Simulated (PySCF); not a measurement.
Isomers of C7H9NSe, from PBE0-D3(BJ)/def2-SVP geometry optimisation, gas phase in PySCF 2.14.0. One conformer each, no zero-point energy, no frequencies.

Task: Which is lowest in electronic energy at this level?
A. `[CH3:1]/[CH:2]=[C:3](/[CH3:4])[c:5]1[cH:6][se:7][cH:8][n:9]1` with C2–C3–C5–C6 180°: A = 2572, B = 661.5, C = 529.6 MHz, dipole 1.13 D
B. `[CH2:1]=[C:2]([Se:3][CH3:4])[n:5]1[cH:6][cH:7][cH:8][cH:9]1` with C1–C2–Se3–C4 -15°, C1–C2–N5–C6 140°: A = 2982, B = 698.0, C = 596.4 MHz, dipole 2.31 D
C. `[CH2:1]=[CH:2][c:3]1[cH:4][n:5][se:6][c:7]1[CH2:8][CH3:9]` with C1–C2–C3–C4 -11°, Se6–C7–C8–C9 97°: A = 1596, B = 983.0, C = 639.9 MHz, dipole 2.84 D

Result: A. That is `C/C=C(/C)C1=C[Se]C=N1`, 6.8 kcal/mol below the next.

```json
{"SMILES": "C/C=C(/C)c1c[se]cn1", "mapped SMILES": "[CH3:1]/[CH:2]=[C:3](/[CH3:4])[c:5]1[cH:6][se:7][cH:8][n:9]1", "E (Eh)": "-2727.25612", "relative (kcal/mol)": "0.0", "relative (kJ/mol)": "0.0", "dipole (D)": "1.13"}
{"SMILES": "C=C([Se]C)n1cccc1", "mapped SMILES": "[CH2:1]=[C:2]([Se:3][CH3:4])[n:5]1[cH:6][cH:7][cH:8][cH:9]1", "E (Eh)": "-2727.24526", "relative (kcal/mol)": "6.8", "relative (kJ/mol)": "28.5", "dipole (D)": "2.31"}
{"SMILES": "C=Cc1cn[se]c1CC", "mapped SMILES": "[CH2:1]=[CH:2][c:3]1[cH:4][n:5][se:6][c:7]1[CH2:8][CH3:9]", "E (Eh)": "-2727.24497", "relative (kcal/mol)": "7.0", "relative (kJ/mol)": "29.3", "dipole (D)": "2.84"}
```

Timing: 3 timed runs behind this (PBE0-D3(BJ)/def2-SVP geometry optimisation; inputs of 18 atoms) needed 2 to 10 min of wall time each, on one thread of Arm Neoverse V1 (where recorded). Some hosts were shared with other jobs.
